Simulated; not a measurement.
Basis sets compared for trans-[Co(H2O)2(CN)4]- (C4H4CoN4O2⁻). Charge -1, multiplicity 1. Geometry PBE-D4/def2-SVP. The program on 4 threads of AMD EPYC 7R43 on a shared host; times are rough, and most runs start from earlier orbitals.

```xyz
15

Co    0.000    0.000    0.000
O     1.763   -0.841    0.448
H     1.437   -1.774    0.439
H     1.747   -0.607    1.409
O    -1.762    0.843   -0.451
H    -1.743    0.610   -1.412
H    -1.433    1.775   -0.439
C     0.709    1.762   -0.183
N     0.928    2.914   -0.327
C    -0.708   -1.763    0.184
N    -0.926   -2.915    0.332
C    -0.171    0.274    1.881
N    -0.067    0.355    3.055
C     0.168   -0.276   -1.881
N     0.058   -0.358   -3.055
```

The restricted singlet is unstable towards broken spin symmetry in Hartree–Fock (as tested in another run); at PBE-D4/def2-SVPD, PBE-D4/def2-TZVPD, PBE0-D4/def2-SVPD, PBE0-D4/def2-TZVPD this wasn't settled.

| level | functions | energy (Eh) | HOMO (eV) | LUMO (eV) | wall time |
| --- | --- | --- | --- | --- | --- |
| PBE-D4/def2-SVPD | 272 | -1905.8301 | -3.03 | -1.31 | 10 s |
| PBE0-D4/def2-SVPD | 272 | -1905.7711 | -5.19 | 0.18 | 20 s |

Task: Estimate the rows for PBE-D4/def2-TZVPD, PBE0-D4/def2-TZVPD.

Result: 
```csv
level,functions,energy (Eh),HOMO (eV),LUMO (eV),wall time
PBE-D4/def2-TZVPD,460,-1906.5884,-3.00,-1.28,23 s
PBE0-D4/def2-TZVPD,460,-1906.5277,-5.15,0.23,55 s
```
